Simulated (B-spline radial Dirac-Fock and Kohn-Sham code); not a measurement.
# Subshell photoionisation cross sections of Es³⁺ against photon energy

System: the Es³⁺ ion, configuration [Rn] 5f10.

These are calculated numbers from a radial B-spline solver; the model is a relativistic central-field model (Hartree-Slater potential of the initial state, Latter tail, multipole expansion of the photon field, Dirac-Fock thresholds). Values are in kb; a dash marks an energy below the computed threshold.

| hν (eV) | 3s | 3p1/2 | 4p3/2 | 5p3/2 | 5d5/2 |
| --- | --- | --- | --- | --- | --- |
| 219 | – | – | – | – | 465 |
| 237 | – | – | – | – | 326 |
| 271 | – | – | – | – | 206 |
| 286 | – | – | – | – | 183 |
| 305 | – | – | – | – | 167 |
| 647 | – | – | – | 118 | 153 |
| 903 | – | – | – | 78.6 | 118 |
| 917 | – | – | – | 77.1 | 116 |
| 1890 | – | – | 90.6 | 26.7 | 42.4 |
| 2230 | – | – | 72.0 | 20.5 | 31.6 |
| 3190 | – | – | 41.6 | 11.1 | 15.6 |
| 4480 | – | – | 23.2 | 6.03 | 7.37 |
| 5820 | – | – | 14.2 | 3.66 | 3.92 |
| 8720 | 6.67 | 10.1 | 6.33 | 1.61 | 1.35 |
| 11100 | 4.68 | 7.11 | 3.74 | 0.953 | 0.679 |
| 12500 | 3.88 | 5.83 | 2.87 | 0.731 | 0.478 |
| 12700 | 3.78 | 5.68 | 2.77 | 0.705 | 0.456 |
| 14500 | 3.03 | 4.48 | 2.05 | 0.520 | 0.305 |
| 24000 | 1.23 | 1.64 | 0.604 | 0.153 | 0.0604 |
| 24700 | 1.16 | 1.54 | 0.561 | 0.143 | 0.0549 |
| 83600 | 0.0901 | 0.0812 | 0.0195 | 0.00500 | 0.000707 |
| 109000 | 0.0491 | 0.0404 | 0.00892 | 0.00229 | 0.000264 |
| 137000 | 0.0288 | 0.0220 | 0.00450 | 0.00116 | 0.000113 |

At 137000 eV the multipoles beyond E1 give 14.4 % of 3s, 33.2 % of 3p1/2, 39.9 % of 4p3/2, 39.8 % of 5p3/2, 63.0 % of 5d5/2.

Run: 11 s of CPU time on 1 thread of AMD EPYC 7R43 64-Core Processor (shared host), peak memory 0.48 GiB.
